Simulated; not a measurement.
A geometry optimisation was started from the structure below. H8O2Si3 (intended: SMILES O[Si@@H]([SiH3])O[SiH3]), torsions set: Si3-Si2-O4-Si5 = 60 deg, H6-O1-Si2-Si3 = -60 deg, O1-Si2-Si3-H8 = 0 deg.

```xyz
13

O      1.7176     1.2300    -0.1746
Si     1.2031    -0.4018    -0.0463
Si    -0.1105    -0.5951     1.7533
O      0.3188    -0.8232    -1.4644
Si    -1.0093     0.2679    -1.5617
H      0.8793     1.7493    -0.2649
H      2.3964    -1.2487     0.1297
H     -0.2310     0.7147     2.4104
H      0.4828    -1.5625     2.6881
H     -1.4423    -1.0630     1.3425
H     -0.5307     1.6573    -1.6380
H     -1.8923     0.1005    -0.3963
H     -1.7819    -0.0255    -2.7776
```
Charge 0, spin multiplicity 1.

Q: Describe the outcome of relaxing it with PBE0/def2-TZVP, restricted.

A: After 104 energy evaluations the energy has fallen by 82.9 kJ/mol and the intended bonds are there. The end point (C1): minimum. The set torsions now read -167, -49, 56°.

Final geometry:
```xyz
13

O      2.0059     0.7572    -0.0641
Si     0.7698    -0.3177     0.0863
Si     0.1614    -0.6320     2.3318
O     -0.5743     0.1897    -0.6972
Si    -1.2570     0.4484    -2.1649
H      1.9367     1.5941     0.3977
H      1.2834    -1.5471    -0.5677
H     -0.1818     0.6806     2.9494
H      1.2886    -1.2271     3.1004
H     -1.0193    -1.5301     2.4445
H     -1.0678     1.8661    -2.5641
H     -2.7073     0.1543    -2.0653
H     -0.6383    -0.4366    -3.1866
```

Bonds are judged by distance (1.2 times the sum of covalent radii, 1.32 for bridging hydrogen, 1.5 where pieces are held stiffly; atoms across a flat four-ring of two O, N, S or halogen bridges, and doubly bridged s-block atoms, are not joined).

The first relaxation and Hessian took around 22 core-minutes (rough).
